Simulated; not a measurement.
# Two structures, one formula

The two ends of one reaction step of C3H11AlO, singlet (PBE0-D4/def2-TZVP).

A:

```xyz
16
angstrom
Al -0.6053 0.6213 -0.4269
C 1.8432 -0.6235 1.0404
C -0.0224 -0.3130 -2.0312
C -1.9341 -0.0653 0.8322
H 1.8154 0.4396 0.7907
O -0.0039 2.2095 -0.2390
H 2.2764 -1.1820 0.2122
H 0.8408 -1.0037 1.2527
H 2.4526 -0.7544 1.9343
H 0.0947 -1.3873 -1.8628
H -0.7570 -0.1976 -2.8358
H 0.9267 0.0812 -2.4032
H -2.9348 0.2968 0.5708
H -1.7408 0.2560 1.8600
H -1.9821 -1.1581 0.8262
H -0.2694 2.7805 0.4795
```

B:

```tsv
atom	x (Å)	y (Å)	z (Å)
Al1	-0.0354	-0.1567	-0.0931
C2	1.5401	-0.8234	0.9022
C3	-0.0819	-0.4349	-2.0393
C4	-1.7609	-0.0574	0.8711
H5	1.2443	1.9521	0.5604
O6	0.4265	1.8409	0.0628
H7	2.4916	-0.5478	0.4311
H8	1.5352	-1.9187	0.9425
H9	1.5753	-0.4830	1.9441
H10	-0.3196	-1.4767	-2.2834
H11	-0.8407	0.1826	-2.5315
H12	0.8790	-0.2135	-2.5156
H13	-2.4855	0.6069	0.3845
H14	-1.6612	0.2677	1.9136
H15	-2.2392	-1.0429	0.9066
H16	-0.2677	2.3049	0.5439
```

Basis: def2-TZVPP; cores frozen in the correlated methods. B3LYP uses VWN-RPA correlation.

(1) Which structure is lower at CCSD(T), and by how much? (Judge from chemistry; the value comes from the calculation.)

No T1 diagnostic of these runs exceeds 0.011.

Answers

(1) The calculation gives: A, by 20.60 kcal/mol (electronic energy, against the other). By their contacts, A is a complex of C₂H₇AlO ([CH3][Al]([CH3])[OH]) + CH₄ and B is C₃H₁₁AlO ([CH3][Al]([CH3])([CH3])[OH2]).

All methods give the same order:

```json
{"method": "SPW92", "E(B) − E(A) (kcal/mol)": "17.07"}
{"method": "PBE-D4", "E(B) − E(A) (kcal/mol)": "20.33"}
{"method": "BLYP-D4", "E(B) − E(A) (kcal/mol)": "23.58"}
{"method": "r2SCAN-D4", "E(B) − E(A) (kcal/mol)": "20.87"}
{"method": "B97M-V", "E(B) − E(A) (kcal/mol)": "21.73"}
{"method": "PBE0-D4", "E(B) − E(A) (kcal/mol)": "19.46"}
{"method": "B3LYP-D4", "E(B) − E(A) (kcal/mol)": "22.66"}
{"method": "r2SCAN0-D4", "E(B) − E(A) (kcal/mol)": "20.13"}
{"method": "BHLYP-D4", "E(B) − E(A) (kcal/mol)": "22.11"}
{"method": "CAM-B3LYP-D4", "E(B) − E(A) (kcal/mol)": "22.11"}
{"method": "wB97X-V", "E(B) − E(A) (kcal/mol)": "20.80"}
{"method": "wB97M-V", "E(B) − E(A) (kcal/mol)": "20.42"}
{"method": "B2PLYP", "E(B) − E(A) (kcal/mol)": "22.63"}
{"method": "PBE-QIDH", "E(B) − E(A) (kcal/mol)": "19.65"}
{"method": "RPA on PBE", "E(B) − E(A) (kcal/mol)": "20.75"}
{"method": "HF", "E(B) − E(A) (kcal/mol)": "23.95"}
{"method": "MP2", "E(B) − E(A) (kcal/mol)": "21.16"}
{"method": "CCSD", "E(B) − E(A) (kcal/mol)": "20.98"}
{"method": "CCSD(T)", "E(B) − E(A) (kcal/mol)": "20.60"}
```

Labels in which every atom is bracketed show which atoms are joined, not bond orders.

For scale, one of the runs: CCSD(T)/def2-TZVPP, 320 basis functions, launched by `dft run in.yaml --threads 8 --pin off --events-out ev --progress --plain --max-ram 19148MiB`. Hardware: 8 CPU threads of an Arm Neoverse V1, shared host. Wall time 4.2 min; peak host memory 13 GiB.
